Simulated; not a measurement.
Results of a calculation; reference values are marked as such.
All-electron atom: Bk87+ in [Ne].

Code: a radial shooting solver on a logarithmic mesh with Libxc functionals. Model: Dirac Kohn-Sham, exchange-only PBE, spin-unpolarised, spherical densities, finite nucleus; Fermi nuclear charge, rms radius 5.82 fm (estimated from 0.836 A^(1/3) + 0.57 fm).

Energy parts (eV):
| part | energy |
|---|---|
| total | -560539.59 |
| kinetic | 756410.58 |
| electron-nucleus | -1343374.68 |
| Hartree | 31934.66 |
| exchange | -5510.15 |

Orbitals (lengths in bohr, moments of r in powers of bohr; <r^-3> diverges for s and p1/2):
| orbital | occ. | eigenvalue (eV) | <r^2> | <r^-3> | small-component weight |
|---|---|---|---|---|---|
| 1s1/2 | 2 | -141229.1 | 0.0002244 | - | 1.44e-01 |
| 2s1/2 | 2 | -34047.24 | 0.003189 | - | 3.52e-02 |
| 2p1/2 | 2 | -33381.47 | 0.002156 | - | 3.53e-02 |
| 2p3/2 | 4 | -28220.13 | 0.003242 | 44570 | 2.94e-02 |
| 3s1/2 | 0 | -14035.91 | 0.01811 | - | 1.42e-02 |
| 3p1/2 | 0 | -13809.83 | 0.01582 | - | 1.41e-02 |
| 3p3/2 | 0 | -12354.77 | 0.02011 | 13950 | 1.26e-02 |

The highest occupied level is 2p3/2 at -28220 eV. For comparison, the ionisation energy in NIST's Atomic Spectra Database is 28380 eV (theoretical). In exact Kohn-Sham theory the highest level is minus the ionisation energy, but local and semilocal functionals leave it too shallow, through self-interaction and a potential that decays too fast; potentials with the right tail come closer.

Run time: the calculation behind this took 0.04 s of wall time on one thread (processor not recorded).
